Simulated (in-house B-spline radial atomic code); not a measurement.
**Pa5+: [Xe] 4f14 5d10 5f1 6s1 6p6 (with a hole in an inner shell)**

Level of theory: Dirac-Hartree-Fock, average of configuration, Fermi nucleus of rms radius 5.69952 fm; calculated with a radial B-spline atomic code at the basis-set limit.

Effective charges: Z_r = [3n² - l(l+1)]/(2<r>) from the radius, Z_e = n√(-2ε) from the energy, and Slater's rules. Values are occupation-weighted means over j. An effective charge above Z reflects the relativistic contraction of the inner shells.

```json
{"shell": "1s", "electrons": "2", "ε (eV)": "-113470", "<r> (bohr)": "0.01388", "Z_r": "108.08", "Z_e": "91.32", "Slater": "90.70"}
{"shell": "2s", "electrons": "2", "ε (eV)": "-21334", "<r> (bohr)": "0.05748", "Z_r": "104.39", "Z_e": "79.20", "Slater": "86.85"}
{"shell": "2p", "electrons": "6", "ε (eV)": "-18119", "<r> (bohr)": "0.05337", "Z_r": "93.68", "Z_e": "72.99", "Slater": "86.85"}
{"shell": "3s", "electrons": "2", "ε (eV)": "-5488.9", "<r> (bohr)": "0.1495", "Z_r": "90.32", "Z_e": "60.26", "Slater": "79.75"}
{"shell": "3p", "electrons": "6", "ε (eV)": "-4566.8", "<r> (bohr)": "0.1527", "Z_r": "81.88", "Z_e": "54.96", "Slater": "79.75"}
{"shell": "3d", "electrons": "10", "ε (eV)": "-3613.7", "<r> (bohr)": "0.1404", "Z_r": "74.81", "Z_e": "48.89", "Slater": "69.85"}
{"shell": "4s", "electrons": "2", "ε (eV)": "-1473.7", "<r> (bohr)": "0.3255", "Z_r": "73.73", "Z_e": "41.63", "Slater": "63.25"}
{"shell": "4p", "electrons": "6", "ε (eV)": "-1163.4", "<r> (bohr)": "0.3474", "Z_r": "66.20", "Z_e": "36.99", "Slater": "63.25"}
{"shell": "4d", "electrons": "10", "ε (eV)": "-803.78", "<r> (bohr)": "0.3631", "Z_r": "57.83", "Z_e": "30.74", "Slater": "51.85"}
{"shell": "4f", "electrons": "14", "ε (eV)": "-437.22", "<r> (bohr)": "0.3619", "Z_r": "49.73", "Z_e": "22.68", "Slater": "40.45"}
{"shell": "5s", "electrons": "2", "ε (eV)": "-380.24", "<r> (bohr)": "0.687", "Z_r": "54.58", "Z_e": "26.43", "Slater": "33.35"}
{"shell": "5p", "electrons": "6", "ε (eV)": "-280.97", "<r> (bohr)": "0.7634", "Z_r": "47.81", "Z_e": "22.72", "Slater": "33.35"}
{"shell": "5d", "electrons": "10", "ε (eV)": "-159.74", "<r> (bohr)": "0.9011", "Z_r": "38.29", "Z_e": "17.13", "Slater": "19.85"}
{"shell": "6s", "electrons": "1", "ε (eV)": "-106.13", "<r> (bohr)": "1.479", "Z_r": "36.52", "Z_e": "16.76", "Slater": "12.75"}
{"shell": "6p", "electrons": "6", "ε (eV)": "-75.122", "<r> (bohr)": "1.728", "Z_r": "30.68", "Z_e": "14.10", "Slater": "12.75"}
{"shell": "5f", "electrons": "1", "ε (eV)": "-58.83", "<r> (bohr)": "1.313", "Z_r": "24.00", "Z_e": "10.40", "Slater": "13.00"}
```

The least bound orbital is 5f7/2 at -58.5 eV, while the most diffuse is 6p3/2 (<r> = 1.785 bohr against 1.321 bohr): energy order and size order differ. The part-filled 6s shell lies below the filled 6p shell in orbital energy.

Spin-orbit splittings of the orbital energies (j = l + 1/2 above j = l - 1/2 when positive): 2p 3630 eV, 3p 842.6 eV, 3d 170.6 eV, 4p 221.2 eV, 4d 41.12 eV, 4f 10.46 eV, 5p 51.51 eV, 5d 7.865 eV, 6p 10.29 eV, 5f 0.7769 eV.

For the 1s electron the small component carries 12.4 % of the norm, the zero-frequency Breit interaction raises the level by 491.7 eV, self-energy by 334.9 eV, and vacuum polarisation lowers it by 82.2 eV.

The calculation behind this took 1.5 s of wall time on one thread (processor not recorded).
